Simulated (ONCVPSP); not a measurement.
# Building the ONCV potential for caesium (Cs) (BLYP, scalar-relativistic).

```json
{
  "Element": "caesium",
  "Generator": "ONCVPSP 4.0.1",
  "Type": "optimised norm-conserving Vanderbilt (ONCV)",
  "Functional": "BLYP",
  "Relativity": "scalar-relativistic",
  "Frozen core": "[Kr] 4d10 5s2",
  "Valence charge": "7",
  "Reference configuration": "5p6 6s0.5 (charge +0.5)",
  "Partial waves": "6s: rc 4.00 bohr, ncon 3, nbas 7, qcut 1.6 1/bohr, 3 projectors, debl 3.4 Ha; 5p: rc 3.00 bohr, ncon 4, nbas 7, qcut 3.6 1/bohr, 2 projectors, debl 3.5 Ha; d scattering state at 0.25 Ha: rc 3.05 bohr, ncon 3, nbas 7, qcut 3.4 1/bohr, 1 projector",
  "Local potential": "polynomial inside 2.65 bohr (lpopt 3, dvloc0 0 Ha)",
  "Core correction": "none"
}
```

In the d channel the program set the typed energies aside and used 0.050 Ha.

All-electron outer shells of the reference configuration (BLYP, scalar-relativistic, ld1.x):

```
shell  level (eV)  outermost node (bohr)  outermost maximum (bohr)
   5p      -15.70                   0.89                      1.79
   6s       -3.86                   2.10                      4.39
```

Results:

| Quantity | Value |
| --- | --- |
| Cutoffs needed | 3.9 Ha and 4.8 Ha (the cutoffs (Ha) at which the residual kinetic energy of the hardest occupied pseudo-wave falls to 1 and 0.1 mHa per electron) The cutoffs count occupied waves only; projector 3 of the s channel, the hardest unoccupied one, needs 40 Ha at the loose tolerance. |
| Ghost test | no bound ghost flagged; GHOST(+) flagged for s at 102.6 eV |
| Largest excitation error | -135 meV (all-electron minus pseudo) for 5p5 6s1, out of 4 test configurations |

Generation and tests took about 6 s on one core of a shared server CPU.
